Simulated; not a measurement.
The numbers below are computed, except where a source is named.
Q: Numerical settings for the astatine ion At54+, [Ar] 3d10 4s2 4p1. Level of theory: scalar-relativistic Kohn-Sham, r2SCAN, spin-polarised, spherical densities, finite nucleus; open shells are filled with parallel spins first (spin-orbit coupling, left out, can overturn this in heavy ions); meta-GGA in the generalised Kohn-Sham scheme; Fermi nuclear charge, rms radius 5.5391 fm (a radial shooting solver on a logarithmic mesh with Libxc functionals). The defaults (mesh step 0.008 in ln r, mesh end at 40 bohr or more with all orbitals vanishing there, Anderson mixing 0.5 over 9 steps, residual threshold near 1e-9 with the energy settled to 1e-9 hartree or 1e-11 of itself, here a cap of 80 iterations) give E = -20583.821 hartree and 4p at -3212.5 eV in 10 iterations. Run on one thread of a shared host, so times are rough (Arm Neoverse V2): 0.13 s of CPU time, 0.13 s wall, 10 iterations on 2189 mesh points. One setting is changed at a time: mesh step in ln r 0.03; mesh step in ln r 0.005; mesh step in ln r 0.012; mesh end (bohr) 2; mesh end (bohr) 3; residual threshold 1e-13; residual threshold 0.001; mixing 1.5; linear mixing, mixing 0.8; linear mixing, mixing 0.05; mixing history 20; iteration cap 2. Which runs fail to converge, and which converge to a wrong energy?

A: Not converged within the cap: linear mixing, mixing 0.05; iteration cap 2. No run marked as converged misses the energy by more than 1 mhartree.
